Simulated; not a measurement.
Reactions of BrFH₂OSn, SMILES `[OH][SnH]([F])[Br]`.

Calculated with an electronic-structure code (gas phase, PBE0-D4/def2-TZVP geometries, no zero-point term in ΔE). CBS: MP2 limit from def2 TZ/QZ plus the TZ coupled-cluster correction, frozen cores. This one scheme is used for every species, atoms too. For atomizations the MP2-based limit and the directly extrapolated one differ by several kJ/mol either way, and by 10 to 25 for some Ge, Se and Sn compounds, so smaller differences from it don't rank the levels. Functionals use def2-TZVPP. No spin–orbit coupling; open shells (•) take unrestricted orbitals. Spin–orbit coupling would lower the free atoms: a little for F, O; clearly for Br; strongly for Sn. Elements past krypton have def2 core potentials. Bonds to Br, Sn are less sure, by a few kJ/mol each and by 10 to 20 or more in all where they break to atoms, as the def2 sets lack core-valence functions. Scalar relativity is left out up to krypton. One conformer a species, not always the lowest.

```csv
reaction,ωB97M-V (kJ/mol),PBE0-D4 (kJ/mol)
`[OH][SnH]([F])[Br]` + H₂O → `[OH][SnH]([OH])[Br]` + H–F,34,31
`[OH][SnH]([F])[Br]` + NH₃ → `[NH2][SnH]([OH])[F]` + HBr,98,103
`[OH][SnH]([F])[Br]` + BH₃ → `[BH2][SnH]([OH])[F]` + HBr,107,104
`[OH][SnH]([F])[Br]` + `CCl` → `[OH][SnH]([F])[CH2]Cl` + HBr,127,129
`[OH][SnH]([F])[Br]` → Br• + F• + 2 H• + O• + Sn•,1786,1763
`[OH][SnH]([F])[Br]` + HCl → `[OH][SnH]([Cl])[Br]` + H–F,-31,-38
`[OH][SnH]([F])[Br]` + HBr → `[OH][SnH]([Br])[Br]` + H–F,-43,-52
`[OH][SnH]([F])[Br]` + CH₄ → `[CH3][SnH]([OH])[Br]` + H–F,72,65
`[OH][SnH]([F])[Br]` + H₂ → `[OH][SnH2][Br]` + H–F,41,34
`[OH][SnH]([F])[Br]` + HCl → `[F][SnH]([Cl])[Br]` + H₂O,-59,-63
```

Task: Give the CCSD(T)/CBS values in the same order. (Best estimate.)

Result: Computed: 29, 99, 108, 126, 1835, -36, -51, 63, 41, -59 kJ/mol.

Largest T1 diagnostic: 0.014, for `[BH2][SnH]([OH])[F]`.

Wall-clock times of runs on species here (2 to 9 atoms): PBE0-D4/def2-TZVPP single point (19 runs), 0.05 to 4.2 s each on 2 to 4 threads; PBE0-D4/def2-TZVP vibrational analysis (19 runs), 0.15 s to 2.9 min each on 2 to 4 threads, plus one NVIDIA H100 GPU for one of the runs. They ran on various AMD EPYC, Arm Neoverse and Intel Xeon processors (where recorded). Some hosts and some GPUs were shared, and the program was a development build.
